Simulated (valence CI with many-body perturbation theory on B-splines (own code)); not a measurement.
# At72+: one-electron terms

Method: configuration interaction combined with many-body perturbation theory (CI+MBPT): three valence electrons over a frozen Dirac-Fock core [Ne], a basis of 11 s, 11 p, 9 d, 7 f, 5 g, 2 h, 1 i functions for each j, with the one-electron correlation potential Σ1, the two-electron term Σ2, the three-electron term Σ3, Breit, model QED; selected CI, second order for the rest (own B-spline code, finite nucleus).

No measured spectrum was set against this ion. As an estimate, large intervals hold to a few tenths of a per cent, small ones and those within an open d or f shell to about a per cent.

These are the spectroscopic orbitals of the CI (the correlating ones are not listed), shaped by the core and the other valence electrons. h is the expectation value of the core's Dirac-Fock operator, without the valence repulsion; Σ1 is computed up to l = 3 at one energy for each symmetry, that of its lowest orbital but kept below the first core excitation, so for empty shells it is not the orbital's own correlation shift; Breit and QED include the response of the core.

```csv
Orbital,h (hartree),Σ1 (cm⁻¹),Breit (cm⁻¹),QED (cm⁻¹),⟨r⟩ (bohr)
3s1/2,-367.95,-8032,80903,70680,0.1531
4s1/2,-199.33,-2727,31266,28411,0.2842
5s1/2,-124.59,-1257,14878,13939,0.4572
6s1/2,-85.13,-688,8316,7856,0.6708
3p1/2,-360.55,-10684,136419,8152,0.1429
4p1/2,-196.28,-3570,52808,3279,0.2759
5p1/2,-123.07,-1655,25292,1629,0.4501
6p1/2,-84.264,-908,14190,924,0.6652
3p3/2,-333.55,-8342,68533,12433,0.1562
4p3/2,-185.22,-2965,27099,5083,0.2935
5p3/2,-117.52,-1410,15091,2553,0.4723
6p3/2,-81.096,-785,8564,1460,0.6917
3d3/2,-325.26,-10753,60165,-1388,0.1327
4d3/2,-182.06,-3106,22136,-356,0.2720
5d3/2,-115.97,-1400,10582,-138,0.4523
3d5/2,-319.23,-8885,28742,1735,0.1367
4d5/2,-179.47,-2547,10331,914,0.2769
5d5/2,-114.63,-1151,5114,502,0.4583
4f5/2,-177.84,-2623,2342,-395,0.2398
5f5/2,-113.82,-1276,1603,-204,0.4222
4f7/2,-176.71,-2413,762,232,0.2423
5f7/2,-113.24,-1165,515,118,0.4250
5g7/2,-113.11,,57.5,-105,0.3723
5g9/2,-112.77,,14.0,79.9,0.3742
```

Among the shells of the start configuration 3s2 3p1, Σ1 is largest in size for 3p1/2, where it is 0.014 % of h.

Lowest root of each symmetry, sizes in configuration state functions:

| J | Parity | Roots | Reference | Variational | Second order | Change by selected CI (cm⁻¹) | Change by second order (cm⁻¹) |
| --- | --- | --- | --- | --- | --- | --- | --- |
| 1/2 | even | 9 | 58 | 7099 | 4678 | -7564 | 0 |
| 3/2 | even | 13 | 92 | 12093 | 5340 | -4638 | -1 |
| 5/2 | even | 12 | 94 | 13800 | 7437 | -5986 | -1 |
| 7/2 | even | 6 | 67 | 12056 | 13988 | -7335 | -2 |
| 9/2 | even | 3 | 41 | 8797 | 10192 | -6850 | -3 |
| 1/2 | odd | 8 | 55 | 6823 | 3049 | -7363 | 0 |
| 3/2 | odd | 12 | 89 | 11582 | 9309 | -6490 | 0 |
| 5/2 | odd | 10 | 86 | 13027 | 8198 | -7247 | -1 |
| 7/2 | odd | 5 | 63 | 11347 | 10275 | -7856 | -2 |
| 9/2 | odd | 2 | 33 | 8148 | 5789 | -4273 | -3 |

The run behind this took 85 s of wall time on one thread of Arm Neoverse V2. The host was shared, so the time is rough.
